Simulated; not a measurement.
Species: the curium ion Cm45+. Configuration: [Kr] 4d10 4f5. Calculated with a radial shooting solver on a logarithmic mesh with Libxc functionals: scalar-relativistic Kohn-Sham, PBE, spin-unpolarised, spherical densities, point nucleus.

Normalised radial functions P(r) = r R(r), r in bohr:

| r | 3d | 4s | 4p |
|---|---|---|---|
| 0.0005213 | 0.0000 | 0.2374 | 0.0050 |
| 0.0007472 | 0.0001 | 0.2984 | 0.0088 |
| 0.001071 | 0.0002 | 0.3703 | 0.0156 |
| 0.001535 | 0.0004 | 0.4509 | 0.0275 |
| 0.0022 | 0.0010 | 0.5338 | 0.0483 |
| 0.003154 | 0.0026 | 0.6050 | 0.0843 |
| 0.004521 | 0.0067 | 0.6388 | 0.1449 |
| 0.006479 | 0.0171 | 0.5953 | 0.2433 |
| 0.009287 | 0.0428 | 0.4234 | 0.3930 |
| 0.01331 | 0.1042 | 0.0830 | 0.5965 |
| 0.01908 | 0.2428 | -0.4005 | 0.8171 |
| 0.02713 | 0.5210 | -0.8424 | 0.9371 |
| 0.03889 | 1.0345 | -0.9033 | 0.7503 |
| 0.05574 | 1.7938 | -0.2226 | 0.0618 |
| 0.07989 | 2.5761 | 0.9367 | -0.9213 |
| 0.1145 | 2.8532 | 1.3106 | -1.2796 |
| 0.1641 | 2.2116 | -0.1248 | -0.1155 |
| 0.2352 | 1.0526 | -1.9829 | 1.6967 |
| 0.3372 | 0.2567 | -1.9456 | 2.0192 |
| 0.4833 | 0.0247 | -0.7009 | 0.8979 |
| 0.6927 | 0.0006 | -0.0828 | 0.1397 |
| 0.9929 | 0.0000 | -0.0022 | 0.0054 |

3d: eigenvalue -5967.6 eV, 0 radial nodes, <r> = 0.130 bohr, 90 % of the charge inside 0.201 bohr. 4s: eigenvalue -3403.3 eV, 3 radial nodes at r = 0.0142, 0.0599, 0.161 bohr, <r> = 0.287 bohr, 90 % of the charge inside 0.408 bohr. 4p: eigenvalue -2974.6 eV, 2 radial nodes at r = 0.0571, 0.168 bohr, <r> = 0.306 bohr, 90 % of the charge inside 0.438 bohr.

The run behind this needed 0.15 s on one thread (processor not recorded).
